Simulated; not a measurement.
The numbers below are computed, except where a source is named.
Species: He+. Configuration: 1s1. Code: a radial shooting solver on a logarithmic mesh with Libxc functionals. Model: scalar-relativistic Kohn-Sham, BLYP, spin-polarised, spherical densities, finite nucleus; open shells are filled with parallel spins first; Gaussian nuclear charge, rms radius 1.6755 fm.

Radial electron density D(r) = 4 pi r^2 rho(r):

r (bohr),D(r) (e/bohr)
0.046,0.05764
0.04943,0.06564
0.05355,0.07574
0.05755,0.08605
0.06234,0.09902
0.067,0.1122
0.07258,0.1287
0.07799,0.1453
0.08449,0.1661
0.0908,0.1869
0.09836,0.2126
0.1057,0.2383
0.1145,0.2697
0.1231,0.3008
0.1333,0.3384
0.1433,0.3752
0.1552,0.4193
0.1668,0.4618
0.1807,0.5119
0.1942,0.5594
0.2103,0.6144
0.226,0.6654
0.2448,0.7230
0.2631,0.7749
0.285,0.8314
0.3063,0.8803
0.3318,0.9310
0.3566,0.9721
0.3863,1.011
0.4151,1.039
0.4497,1.059
0.4833,1.068
0.5236,1.065
0.5626,1.051
0.6095,1.022
0.655,0.9829
0.7096,0.9273
0.7625,0.8668
0.826,0.7900
0.8877,0.7142
0.9616,0.6255
1.033,0.5442
1.119,0.4552
1.203,0.3788
1.303,0.3005
1.401,0.2376
1.517,0.1773
1.63,0.1321
1.766,0.09191
1.898,0.06400
2.056,0.04105
2.21,0.02643
2.394,0.01543
2.572,0.009071
2.787,0.004752
2.995,0.002515

D(r) has 1 maximum, at r = 0.495 bohr.

Time and hardware: the run behind this took 0.12 s of wall time on one thread (processor not recorded).
